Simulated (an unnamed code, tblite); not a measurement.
Cost and result up the ladder for Mg₅S₄I₂ (11 atoms). The state is a singlet with charge 0. Geometry: PBE-D4/def2-SVP.

```xyz
11

Mg   -0.312    0.698    2.324
Mg    2.440    0.004   -0.172
Mg    0.400   -1.901    0.970
Mg   -2.334    0.242   -0.150
Mg    0.062   -0.362   -2.322
S     1.891   -0.245    2.154
S    -1.760   -1.173    1.749
S     1.475   -1.989   -1.184
S    -2.209    0.077   -2.457
I    -1.612    2.775    1.162
I     1.958    1.875   -2.074
```

The unnamed code on 2 threads of AMD EPYC 7R13 on a shared host and a share (18 GiB) of an NVIDIA H100 80GB HBM3. Times are rough, summed over both states, and most runs start from the orbitals of an earlier one. PBE0-D4/def2-TZVP serves as the yardstick here, not as an exact answer. The other state is a triplet.

In the def2 sets I takes a core potential; there is no spin–orbit coupling. The xTB rows come from tblite. Single mean-field runs in def2-TZVP are fitted with def2-universal-jkfit. HOMO above LUMO, or a gap near zero within one spin, warns that the state may not be the lowest or that an electron is smeared out.

xTB has no spin-polarisation term.

```tsv
level	functions	vertical triplet (eV)	difference from PBE0-D4/def2-TZVP (eV)	remarks
GFN2-xTB	99	1.84	-1.56	–
GFN1-xTB	74	2.39	-1.01	–
PBE0-D4/def2-TZVP (with forces)	408	3.40	0.00	–
PBE-D4/def2-TZVP (with forces)	408	3.00	-0.40	gap within one spin near zero (triplet)
```

Problem. Estimate how long each takes.

Solution. PBE0-D4/def2-TZVP (with forces) 20 s; PBE-D4/def2-TZVP (with forces) 23 s. On shared hardware such times vary by a factor of up to 3.
